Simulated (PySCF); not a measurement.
**Correlation energy of Pr²⁺ (praseodymium, charge +2)**

[Xe] 4f2 5d1, one real determinant (an excited configuration). All numbers are calculated (PySCF 2.14, scalar relativity by spin-free X2C-1e, in ANO-RCC-VTZP). Frozen: [Kr] 4d10; 11 electrons correlated.

```tsv
level	correlation energy (mhartree)
CCSD	-284.87
(T)	-10.03
CCSD(T)	-294.90
```

Diagnostics: T1 = 0.0097, D1 = 0.0307, largest double amplitude 0.061.

The real determinant used has ⟨L²⟩ near 30 against 56 for a pure K term, so it mixes terms. Spin-orbit coupling, absent here, splits the open shell strongly.

Cost of the coupled-cluster step: roughly 90 core-seconds, for 11 correlated electrons.

Iterations:

```
CC2 = 0
CCSD nocc = (np.int64(7), np.int64(4)), nmo = (81, 81)
frozen orbitals [[0, 1, 2, 3, 4, 5, 6, 7, 8, 9, 10, 11, 12, 13, 14, 15, 16, 17, 18, 19, 20, 21, 22], [0, 1, 2, 3, 4, 5, 6, 7, 8, 9, 10, 11, 12, 13, 14, 15, 16, 17, 18, 19, 20, 21, 22]]
max_cycle = 100
direct = 0
conv_tol = 1e-08
conv_tol_normt = 1e-06
diis_space = 8
diis_start_cycle = 0
Init t2, MP2 energy = -0.262979712190456
Init E_corr(UCCSD) = -0.26297971219366
cycle = 1  E_corr(UCCSD) = -0.276281898429397  dE = -0.0133021862  norm(t1,t2) = 0.0433271
cycle = 2  E_corr(UCCSD) = -0.281298554778643  dE = -0.00501665635  norm(t1,t2) = 0.0170454
cycle = 3  E_corr(UCCSD) = -0.283654077823154  dE = -0.00235552304  norm(t1,t2) = 0.010762
cycle = 4  E_corr(UCCSD) = -0.283961554755835  dE = -0.000307476933  norm(t1,t2) = 0.0074279
cycle = 5  E_corr(UCCSD) = -0.28419919816388  dE = -0.000237643408  norm(t1,t2) = 0.00567965
cycle = 6  E_corr(UCCSD) = -0.284639793005125  dE = -0.000440594841  norm(t1,t2) = 0.00325266
cycle = 7  E_corr(UCCSD) = -0.284687836337202  dE = -4.80433321e-05  norm(t1,t2) = 0.00184135
cycle = 8  E_corr(UCCSD) = -0.284719231491043  dE = -3.13951538e-05  norm(t1,t2) = 0.00143875
cycle = 9  E_corr(UCCSD) = -0.284813449825164  dE = -9.42183341e-05  norm(t1,t2) = 0.00110698
cycle = 10  E_corr(UCCSD) = -0.284848561805272  dE = -3.51119801e-05  norm(t1,t2) = 0.000665555
cycle = 11  E_corr(UCCSD) = -0.284863468370194  dE = -1.49065649e-05  norm(t1,t2) = 0.000450631
cycle = 12  E_corr(UCCSD) = -0.284869944358847  dE = -6.47598865e-06  norm(t1,t2) = 0.000325362
cycle = 13  E_corr(UCCSD) = -0.284871455760432  dE = -1.51140159e-06  norm(t1,t2) = 0.000186861
cycle = 14  E_corr(UCCSD) = -0.284872580008184  dE = -1.12424775e-06  norm(t1,t2) = 8.47081e-05
cycle = 15  E_corr(UCCSD) = -0.284871984245304  dE = 5.9576288e-07  norm(t1,t2) = 4.71166e-05
cycle = 16  E_corr(UCCSD) = -0.284871336159929  dE = 6.48085375e-07  norm(t1,t2) = 3.28779e-05
cycle = 17  E_corr(UCCSD) = -0.284870692640657  dE = 6.43519272e-07  norm(t1,t2) = 2.12215e-05
cycle = 18  E_corr(UCCSD) = -0.284869523398382  dE = 1.16924228e-06  norm(t1,t2) = 1.57542e-05
cycle = 19  E_corr(UCCSD) = -0.284869252064942  dE = 2.7133344e-07  norm(t1,t2) = 9.58869e-06
cycle = 20  E_corr(UCCSD) = -0.284869266490544  dE = -1.44256019e-08  norm(t1,t2) = 6.83753e-06
cycle = 21  E_corr(UCCSD) = -0.284869482552409  dE = -2.16061865e-07  norm(t1,t2) = 4.70721e-06
cycle = 22  E_corr(UCCSD) = -0.284869573676975  dE = -9.11245662e-08  norm(t1,t2) = 2.32724e-06
cycle = 23  E_corr(UCCSD) = -0.284869597811547  dE = -2.41345718e-08  norm(t1,t2) = 1.0721e-06
cycle = 24  E_corr(UCCSD) = -0.284869613110791  dE = -1.52992434e-08  norm(t1,t2) = 5.93349e-07
cycle = 25  E_corr(UCCSD) = -0.284869619103855  dE = -5.99306438e-09  norm(t1,t2) = 4.07194e-07
UCCSD converged
E(UCCSD) = -9232.393165472848  E_corr = -0.2848696191038551
UCCSD(T) correction = -0.0100328998137247
```

The reference is one real determinant that mixes LS terms of this configuration.
